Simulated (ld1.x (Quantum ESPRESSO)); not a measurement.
How hard is this hafnium PAW potential?

* Element: hafnium (Hf)
* Generator: ld1.x (Quantum ESPRESSO) 7.5
* Type: PAW
* Functional: LDA (PZ)
* Relativity: scalar-relativistic
* Frozen core: [Kr] 4d10 4f14 5s2
* Valence charge: 10
* Reference configuration: 5p6 5d3 6s1 6p0
* Partial waves: 6s (bound): rcut 3.05, rcutus 3.30 bohr; 6s channel at 0.65 Ry: rcut 3.05, rcutus 3.30 bohr; 5p (bound): rcut 1.80, rcutus 2.05 bohr; 6p (bound, empty): rcut 1.80, rcutus 2.05 bohr; 5d (bound): rcut 1.75, rcutus 2.05 bohr; 5d channel at 0.4 Ry: rcut 1.75, rcutus 2.05 bohr
* Local potential: all-electron potential smoothed inside 3.15 bohr (lloc = -2)
* Core correction: Bessel-smoothed model core, default radius (core density twice the valence density)
* Augmentation charge: BESSEL, radius 1.75 bohr

The pseudo-atom Hamiltonian at the reference potential is diagonalised in spherical Bessel functions j_l(qr) that vanish at 20 bohr, with q² up to the cutoff. All-electron valence levels (Ry): 6s -0.3612, 5p -2.5291, 6p -0.1001, 5d -0.1585.

Question: How do the lowest levels (Ry) of each channel move with the cutoff, and are there ghosts?

Answer:

| cutoff (Ry) | s #1 | s #2 | p #1 | p #2 | p #3 | d #1 | d #2 | f #1 | f #2 | Σ f·Δε (mRy) |
| --- | --- | --- | --- | --- | --- | --- | --- | --- | --- | --- |
| 8 | -0.3613 | -0.0044 | -2.3735 | -0.0700 | 0.0531 | -0.0459 | 0.0621 | 0.0993 | 0.2148 | 1272.0 |
| 12 | -0.3613 | -0.0044 | -2.4986 | -0.0786 | 0.0502 | -0.1134 | 0.0546 | 0.0993 | 0.2148 | 318.6 |
| 18 | -0.3613 | -0.0044 | -2.5276 | -0.0889 | 0.0471 | -0.1539 | 0.0520 | 0.0993 | 0.2148 | 23.1 |
| 25 | -0.3613 | -0.0044 | -2.5286 | -0.0985 | 0.0443 | -0.1582 | 0.0518 | 0.0993 | 0.2148 | 3.9 |
| 35 | -0.3613 | -0.0044 | -2.5291 | -0.1000 | 0.0439 | -0.1584 | 0.0518 | 0.0993 | 0.2148 | 0.7 |
| 45 | -0.3613 | -0.0044 | -2.5291 | -0.1001 | 0.0439 | -0.1585 | 0.0518 | 0.0993 | 0.2148 | 0.3 |
| 400 | -0.3613 | -0.0044 | -2.5292 | -0.1001 | 0.0439 | -0.1585 | 0.0518 | 0.0993 | 0.2148 | 0.0 |

Result: no extra level below or beside the all-electron valence levels (s, p, d, f tested); 10 mRy is reached at 21 Ry and 1 mRy at 35 Ry.

Test run stopped at test 1 of 9 (negative rho).

The run behind this took 1.9 s of wall time on one thread (processor not recorded).
